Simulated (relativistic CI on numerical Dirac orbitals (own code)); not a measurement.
# Hyperfine structure of Ac XXVIII, mass number 227

Calculated at this level of theory: Dirac-Coulomb-Breit CI, separate exchange-only KLI orbitals for each configuration, model QED, unscaled Slater integrals (own radial code, finite nucleus).

Configuration list (outside the closed core [Kr] 4d10): 4f14.5s2, 4f14.5s.5p, 4f14.5s.5d, 4f13.5s2.5p, 4f14.5s.5f, 4f14.5p.5d, 4f14.5s.5g, 4f13.5s2.5d, 4f14.5p2, 4f13.5p3, 4f13.5p2.5d, 4f14.5d2, 4f13.5p.5d2, 4f13.5d3, 4f14.5f2, 4f13.5p.5f2, 4f13.5d.5f2. Double excitations out of closed p, d and f shells are left out; levels of such configurations are missing from the list, as are those of other unlisted configurations, and high levels can miss mixing partners.

Nuclear spin I = 3/2, μ = 1.1 μN, Q = 1.74 b (tables of Stone and Pyykkö). The electronic factors are computed for point nuclear moments, without core polarisation or the Bohr-Weisskopf and QED corrections.

```
           Level  E (cm⁻¹)  A (GHz)  B (GHz)
4f14.5s.5p 3P°_1    473155    524.2    -22.3
4f14.5s.5p 3P°_2    899000    217.5      103
4f14.5s.5p 1P°_1    982978   -166.3     73.8
4f13.5s2.5p 3D_3   1316818    -29.5    -6.63
4f13.5s2.5p 3G_3   1389555    49.11    -7.43
   4f14.5p2 3P_1   1429318   -39.85     51.5
   4f14.5p2 1D_2   1436828    78.39     94.4
 4f14.5s.5d 3D_1   1711989   -190.2     8.25
```

Levels with J = 0, under 50 % of one LS term, or S terms without an open s electron are left out. Small factors come from cancelling terms and can be off by tens of per cent or more.

At this charge energies of transitions that change n are usually good to better than 1 %, and those within a shell (Δn = 0) to a few per cent.

Give the hyperfine levels of 4f14.5s.5p 3P°_1 relative to its centre of gravity.

With K = F(F + 1) − I(I + 1) − J(J + 1), E = AK/2 + B[¾K(K + 1) − I(I + 1)J(J + 1)]/[2I(2I − 1)J(2J − 1)]: F = 1/2: -1338, F = 3/2: -501.9, F = 5/2: 780.7 GHz.

LS names give the leading component of a level, which can be under half, so a name can repeat, a term be missing and a line seem to break the LS rules.

Cost: the run behind this needed 3.1 s (wall time) on one thread of Arm Neoverse V2. The host was shared, so the time is rough.
